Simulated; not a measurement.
Values are calculated unless marked as measured or tabulated.
Problem. These are the eigenvalues of the occupied orbitals of an atom or ion with whole-number occupations (hartree). Code: a radial shooting solver on a logarithmic mesh with Libxc functionals. Model: Dirac Kohn-Sham, exchange-only PBE, spin-unpolarised, spherical densities, finite nucleus; Fermi nuclear charge, rms radius of each element as measured or else 0.836 A^(1/3) + 0.57 fm.

| orbital | eigenvalue |
|---|---|
| 1s1/2 | -5632.840 |
| 2s1/2 | -1101.129 |
| 2p1/2 | -1068.154 |
| 2p3/2 | -817.1455 |
| 3s1/2 | -288.1879 |
| 3p1/2 | -272.5935 |
| 3p3/2 | -213.0801 |
| 3d3/2 | -188.5900 |
| 3d5/2 | -177.4347 |
| 4s1/2 | -78.65151 |
| 4p1/2 | -71.27947 |
| 4p3/2 | -54.91108 |
| 4d3/2 | -43.31747 |
| 4d5/2 | -40.46544 |
| 4f5/2 | -25.18764 |
| 4f7/2 | -24.38153 |
| 5s1/2 | -19.06387 |
| 5p1/2 | -15.94955 |
| 5p3/2 | -11.59976 |
| 5d3/2 | -7.05081 |
| 5d5/2 | -6.41436 |
| 6s1/2 | -3.47291 |
| 6p1/2 | -2.52059 |
| 6p3/2 | -1.83565 |
| 5f5/2 | -1.36999 |
| 5f7/2 | -1.27207 |

Which element is it, and in what charge state? The configuration may be excited. Open shells, if any, fill j = l - 1/2 first.

Solution. Z = 103, lawrencium, charge +3: Lr3+ in [Rn] 5f14. The list shows which subshells hold electrons but not how many an open one holds; the 1s level, -5632.8 hartree, gives Z - s = 106.1 by -(Z - s)^2/2, which with screening and relativity narrows Z to a few neighbours, and the depths of the outer levels then fix element, charge and occupations together.

Run time: the calculation behind this took 0.19 s on one thread (processor not recorded).
